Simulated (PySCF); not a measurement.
PySCF input:

```python
from pyscf import gto, scf, dft

mol = gto.M(
    atom='''
    In   -0.00000000   -0.00000000   -2.01643958
    O     0.00000000    0.00000000    0.00000000
    In    0.00000000    0.00000000    2.01643958
    ''',
    basis='def2-tzvpd',
    ecp='def2-tzvp',
    charge=0,
    spin=0,
    verbose=4,
)

mf = dft.RKS(mol, xc='m06l').density_fit(auxbasis='def2-universal-jkfit')
mf.grids.level = 4
mf.conv_tol = 1e-9
mf.max_cycle = 100
mf.max_memory = 1500
mf.kernel()
if not mf.converged:
    mf = mf.newton()
    mf.kernel(mf.make_rdm1())
mf.analyze()
```

Question: What final total energy does it print?

Answer: -455.89353 Eh (M06-L/def2-TZVPD).
